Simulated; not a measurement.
Species: neutral platinum. Configuration: [Xe] 4f14 5d10 (not the ground configuration). All-electron calculation, non-relativistic Kohn-Sham, PBEsol, spin-polarised, spherical densities, point nucleus; relativity is left out, which matters for an element this heavy. Program: a radial shooting solver on a logarithmic mesh with Libxc functionals.

Local quantities along the radius. ELF = 1/(1 + alpha^2) is the electron localisation function; alpha = (tau - tau_W)/tau_unif compares the Pauli kinetic energy density with that of the uniform gas (summed over spins).

| r (bohr) | ELF | alpha |
|---|---|---|
| 0.0008759 | 0.999 | 0.02319 |
| 0.001197 | 0.999 | 0.02480 |
| 0.001635 | 0.999 | 0.02719 |
| 0.002251 | 0.999 | 0.03095 |
| 0.003076 | 0.999 | 0.03683 |
| 0.004202 | 0.998 | 0.04673 |
| 0.00574 | 0.996 | 0.06471 |
| 0.007842 | 0.990 | 0.1007 |
| 0.01071 | 0.968 | 0.1818 |
| 0.01464 | 0.871 | 0.3849 |
| 0.02016 | 0.561 | 0.8842 |
| 0.02754 | 0.332 | 1.418 |
| 0.03762 | 0.463 | 1.076 |
| 0.05139 | 0.697 | 0.6591 |
| 0.07021 | 0.642 | 0.7466 |
| 0.09592 | 0.383 | 1.269 |
| 0.131 | 0.532 | 0.9371 |
| 0.1805 | 0.689 | 0.6720 |
| 0.2465 | 0.334 | 1.412 |
| 0.3368 | 0.504 | 0.9911 |
| 0.4601 | 0.723 | 0.6187 |
| 0.6286 | 0.426 | 1.161 |
| 0.8588 | 0.347 | 1.371 |
| 1.173 | 0.687 | 0.6754 |
| 1.616 | 0.567 | 0.8741 |
| 2.207 | 0.294 | 1.549 |
| 3.016 | 0.116 | 2.760 |
| 4.12 | 0.028 | 5.901 |
| 5.628 | 0.003 | 17.38 |
| 7.689 | 0.000 | 79.16 |

On this mesh the ELF has minima near r = 0.028, 0.096, 0.29, 0.74 bohr, which separate the shells, and maxima near 0.060 (0.71), 0.18 (0.69), 0.46 (0.72), 1.2 (0.69).

Self-consistent cycle (total energy in hartree, residual of the potential): 1: -17325.61571, 6e+00; 2: -17329.58029, 3e+00; 3: -17330.49046, 1e+00; 4: -17330.40936, 9e-01; 5: -17330.56178, 2e-01; 6: -17330.57857, 8e-02; 7: -17330.58056, 1e-02; 8: -17330.58058, 5e-03; 9: -17330.58059, 8e-04; 10: -17330.58059, 9e-05; 11: -17330.58059, 2e-05; 12: -17330.58059, 1e-05; 13: -17330.58059, 5e-08; 14: -17330.58059, 3e-08; 15: -17330.58059, 2e-08; 16: -17330.58059, 9e-10.

Cost: the run behind this took 0.27 s on one thread of Arm Neoverse V2. The host was shared, so the time is rough.
